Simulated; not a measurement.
Results of a calculation; reference values are marked as such.
Ti I, configuration [Ne] 3s2 3p5.75 3d2 4s2 4p0.25 (fractional occupations, a model configuration). Level of theory: Dirac Kohn-Sham, LDA (Slater exchange, VWN5 correlation), spin-unpolarised, spherical densities, point nucleus; open shells fill j = l - 1/2 first (a radial shooting solver on a logarithmic mesh with Libxc functionals).

Normalised radial functions P(r) = r R(r) (large component), r in bohr:

| r | 2p3/2 | 3s1/2 | 4s1/2 |
|---|---|---|---|
| 0.002282 | 0.0017 | 0.0503 | 0.0144 |
| 0.002636 | 0.0023 | 0.0575 | 0.0165 |
| 0.003019 | 0.0030 | 0.0652 | 0.0187 |
| 0.003487 | 0.0039 | 0.0744 | 0.0213 |
| 0.003995 | 0.0051 | 0.0841 | 0.0241 |
| 0.004614 | 0.0068 | 0.0956 | 0.0274 |
| 0.005286 | 0.0088 | 0.1077 | 0.0309 |
| 0.006105 | 0.0116 | 0.1218 | 0.0350 |
| 0.006994 | 0.0151 | 0.1365 | 0.0392 |
| 0.008077 | 0.0199 | 0.1535 | 0.0440 |
| 0.009254 | 0.0257 | 0.1708 | 0.0490 |
| 0.01069 | 0.0337 | 0.1904 | 0.0546 |
| 0.01224 | 0.0435 | 0.2098 | 0.0602 |
| 0.01414 | 0.0568 | 0.2311 | 0.0663 |
| 0.01633 | 0.0739 | 0.2527 | 0.0725 |
| 0.01871 | 0.0945 | 0.2725 | 0.0782 |
| 0.02161 | 0.1220 | 0.2921 | 0.0838 |
| 0.02476 | 0.1547 | 0.3081 | 0.0883 |
| 0.02859 | 0.1979 | 0.3208 | 0.0920 |
| 0.03276 | 0.2484 | 0.3272 | 0.0938 |
| 0.03783 | 0.3137 | 0.3259 | 0.0934 |
| 0.04334 | 0.3884 | 0.3148 | 0.0901 |
| 0.05005 | 0.4826 | 0.2902 | 0.0830 |
| 0.05734 | 0.5871 | 0.2526 | 0.0721 |
| 0.06623 | 0.7143 | 0.1955 | 0.0556 |
| 0.07587 | 0.8495 | 0.1244 | 0.0351 |
| 0.08763 | 1.0060 | 0.0311 | 0.0082 |
| 0.1012 | 1.1717 | -0.0785 | -0.0234 |
| 0.1159 | 1.3299 | -0.1924 | -0.0561 |
| 0.1339 | 1.4896 | -0.3161 | -0.0915 |
| 0.1534 | 1.6221 | -0.4257 | -0.1226 |
| 0.1772 | 1.7296 | -0.5204 | -0.1491 |
| 0.203 | 1.7876 | -0.5752 | -0.1637 |
| 0.2344 | 1.7914 | -0.5814 | -0.1636 |
| 0.2686 | 1.7340 | -0.5267 | -0.1454 |
| 0.3102 | 1.6078 | -0.3977 | -0.1051 |
| 0.3553 | 1.4333 | -0.2105 | -0.0480 |
| 0.4104 | 1.2051 | 0.0440 | 0.0281 |
| 0.4739 | 0.9542 | 0.3318 | 0.1115 |
| 0.543 | 0.7194 | 0.6029 | 0.1860 |
| 0.6271 | 0.4954 | 0.8525 | 0.2466 |
| 0.7184 | 0.3219 | 1.0214 | 0.2744 |
| 0.8297 | 0.1856 | 1.1062 | 0.2626 |
| 0.9506 | 0.0998 | 1.0916 | 0.2087 |
| 1.098 | 0.0458 | 0.9875 | 0.1092 |
| 1.258 | 0.0193 | 0.8303 | -0.0156 |
| 1.453 | 0.0067 | 0.6353 | -0.1650 |
| 1.664 | 0.0021 | 0.4543 | -0.3058 |
| 1.922 | 0.0005 | 0.2904 | -0.4369 |
| 2.202 | 0.0001 | 0.1732 | -0.5304 |
| 2.543 | 0.0000 | 0.0898 | -0.5876 |
| 2.937 | 0.0000 | 0.0411 | -0.5976 |
| 3.365 | 0.0000 | 0.0172 | -0.5658 |
| 3.886 | 0.0000 | 0.0059 | -0.4966 |
| 4.452 | 0.0000 | 0.0018 | -0.4092 |
| 5.141 | 0.0000 | 0.0004 | -0.3082 |
| 5.89 | 0.0000 | 0.0001 | -0.2177 |
| 6.803 | 0.0000 | 0.0000 | -0.1373 |
| 7.794 | 0.0000 | 0.0000 | -0.0806 |
| 9.001 | 0.0000 | 0.0000 | -0.0410 |
| 10.31 | 0.0000 | 0.0000 | -0.0192 |
| 11.91 | 0.0000 | 0.0000 | -0.0075 |
| 13.64 | 0.0000 | 0.0000 | -0.0027 |
| 15.76 | 0.0000 | 0.0000 | -0.0007 |

2p3/2: eigenvalue -444.29 eV, 0 radial nodes, <r> = 0.291 bohr, 90 % of the charge inside 0.479 bohr. 3s1/2: eigenvalue -64.083 eV, 2 radial nodes at r = 0.0915, 0.401 bohr, <r> = 1.01 bohr, 90 % of the charge inside 1.51 bohr. 4s1/2: eigenvalue -5.060 eV, 3 radial nodes at r = 0.0911, 0.390, 1.24 bohr, <r> = 3.39 bohr, 90 % of the charge inside 5.11 bohr.

Time and hardware: the calculation behind this took 0.09 s of wall time on one thread (processor not recorded).
